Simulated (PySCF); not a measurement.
What does the PBE0-D3(BJ)/def2-SVP structure of `C=CC1=CC=C(C(=C)C)C=C1` look like in three dimensions?

```
atom  x, y, z in Å
C1     4.238   -1.416    0.207
C2     3.489   -0.306    0.211
C3     2.026   -0.223    0.164
C4     1.191   -1.350    0.062
C5    -0.187   -1.221    0.021
C6    -0.812    0.039    0.088
C7    -2.287    0.177    0.062
C8    -3.101   -0.831    0.418
C9    -2.855    1.502   -0.361
C10    0.022    1.163    0.168
C11    1.407    1.033    0.211
H12    3.803   -2.418    0.167
H13    5.328   -1.355    0.246
H14    4.000    0.663    0.258
H15    1.631   -2.347   -0.002
H16   -0.799   -2.118   -0.089
H17   -2.719   -1.789    0.778
H18   -4.187   -0.716    0.378
H19   -2.441    1.826   -1.330
H20   -2.615    2.292    0.369
H21   -3.948    1.452   -0.447
H22   -0.413    2.163    0.212
H23    2.028    1.929    0.284
```

Orientation and origin are arbitrary. Atoms count from 1 in this order. The 6-membered ring C3–C4–C5–C6–C10–C11 has internal angles of 117.1° to 121.6° (sum 720°, against 720° for a flat polygon); it is planar, 0.01 Å rms from its mean plane, widest ring torsion 1°. The C–C distances run from 1.339 Å (C1=C2, drawn double) to 1.503 Å (C7–C9, drawn single), a spread of 0.164 Å. Of the pairs four or more bonds apart, H16···H17 is among the closest relative to their van der Waals radii: 2.13 Å, 89 % of the sum of Bondi's values.

Bonds between heavy atoms (Å): C1=C2 1.339, C2–C3 1.466, C3–C4 1.406, C4–C5 1.385, C5–C6 1.408, C6–C7 1.482, C7=C8 1.343, C7–C9 1.503, C6–C10 1.402, C10–C11 1.391, C3–C11 1.401.

Method used: PBE0-D3(BJ)/def2-SVP geometry optimisation, gas phase in PySCF.

Point group: C1 (no symmetry element, even within 0.4 Å). Not checked by PBE0-D3(BJ)/def2-SVP frequencies. One conformer, not necessarily the lowest (C1–C2–C3–C4 -2°, C5–C6–C7–C8 23°).

The run took 3.1 min of wall time on x86-64 server, one thread, shared host. That covers the optimisation of the geometry.
